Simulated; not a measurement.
The argon ion Ar+, 17 electrons, occupied as [Ne] 3s2 3p5 (the NIST ground configuration). Calculated with a radial shooting solver on a logarithmic mesh with Libxc functionals: non-relativistic Kohn-Sham, PBE, spin-polarised, spherical densities, point nucleus; open shells are filled with parallel spins first.

Unscreened Slater integrals over Kohn-Sham orbitals (cm^-1). They are taken over the spin-up orbitals.

F0(3p,3p): 128430
F2(3p,3p): 64386
F0(3p,3s): 135700
G1(3p,3s): 89815
F0(3p,2p): 175710
F2(3p,2p): 30264
G0(3p,2p): 11894
G2(3p,2p): 12009
F0(3s,3s): 144260
F0(3s,2p): 192230
G1(3s,2p): 14429
F0(2p,2p): 533140
F2(2p,2p): 248220

Derived for the open shells (J is the average intra-shell exchange parameter used in DFT+U). 3p: J = F2/5 = 12880 cm^-1.

The calculation behind this took 0.16 s of wall time on one thread (processor not recorded).
